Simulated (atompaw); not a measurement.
**Logarithmic derivatives: mercury, PAW (atompaw)**

* Element: mercury
* Generator: atompaw 4.2.0.5
* Type: PAW
* Functional: LDA (PW92)
* Relativity: scalar-relativistic
* Frozen core: [Kr] 4d10 4f14
* Valence charge: 20
* Reference configuration: 5s2 5p6 5d9 6s0 6p0 (charge +3)
* Partial waves: 5s (bound): rc 1.35 bohr; 6s (bound, empty): rc 2.30 bohr; 5p (bound): rc 1.85 bohr; 6p (bound, empty): rc 2.30 bohr; 5d (bound): rc 2.30 bohr; 5d channel at 0.65 Ry: rc 2.30 bohr
* Local potential: troulliermartins scheme with l = 3 at -0.5 Ry, radius 1.80 bohr
* Core correction: smooth core density matched at 2.25 bohr
* Augmentation charge: sinc compensation charge, radius 2.25 bohr; PAW radius 2.30 bohr; waves and projectors: custom polynom vanderbiltortho

The phase is arctan(r·u′/u) with u = r·R(r), unwrapped; energies in Ry, scanned from -13 to 5 Ry. A pole is an energy at which the radial function vanishes at the test radius. The pseudo phase is shifted by a multiple of π to meet the all-electron one at the reference energy, and phase errors are pseudo minus all-electron; the curves can meet again beyond the range given. Levels narrower than the energy grid can be missing from the lists of poles.

```tsv
channel	radius (bohr)	reference energy (Ry)	poles, all-electron	poles, pseudo	unbroken range about the reference energy with phases within 0.05 rad	phase error 1 Ry above the reference energy (rad)
s	2.31	-2.54	-11.21, 0.03	-11.21, -0.18	below 1.0	-0.005
p	2.31	-1.79	-7.35, 2.22	-7.35, 1.34	below 1.0	-0.018
d	2.31	-3.14	-2.72	-2.72	the whole range	-0.000
```

Phases in the d channel:

| E (Ry) | all-electron | pseudo |
| --- | --- | --- |
| -13.00 | 1.438 | 1.438 |
| -12.04 | 1.432 | 1.432 |
| -11.08 | 1.425 | 1.425 |
| -10.12 | 1.416 | 1.416 |
| -9.16 | 1.405 | 1.405 |
| -8.20 | 1.391 | 1.391 |
| -7.24 | 1.373 | 1.373 |
| -6.28 | 1.347 | 1.347 |
| -5.32 | 1.303 | 1.303 |
| -4.36 | 1.197 | 1.197 |
| -3.40 | -0.189 | -0.189 |
| -2.44 | -1.655 | -1.655 |
| -1.48 | -1.808 | -1.808 |
| -0.52 | -1.967 | -1.967 |
| 0.44 | -2.366 | -2.366 |
| 1.40 | -3.668 | -3.668 |
| 2.36 | -4.350 | -4.351 |
| 3.32 | -4.544 | -4.545 |
| 4.28 | -4.634 | -4.635 |

Timing: the atompaw run behind this needed 13 s of wall time on one thread (processor not recorded).
